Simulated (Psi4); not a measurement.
Cl2Zn, singlet, geometry from GFN2-xTB (bent here, whereas the real gas-phase molecule is linear and has no dipole moment; the values below are for the bent shape).

Input for Psi4:
```
memory 2 GB

molecule mol {
0 1
Zn    0.108251    0.380594    0.212101
Cl    1.309041   -0.005976   -1.495864
Cl   -1.500072   -0.665660    1.121568
}

set {
  basis aug-cc-pvtz
  reference rhf
}

energy('scf')
print_variables()
```

Question: Predict the total energy from HF/aug-cc-pVTZ run with Psi4.

Answer: -2696.9976 Eh

Question: Give the number of basis functions at the level HF/aug-cc-pVTZ.

Answer: 193

Question: Predict the dipole moment from HF/aug-cc-pVTZ.

Answer: 3.67 D

Question: Give the nuclear repulsion energy at the level HF/aug-cc-pVTZ.

Answer: 293.4620 Eh

Question: Roughly what does it cost on one core?

Answer: around 30 core-seconds (rough).
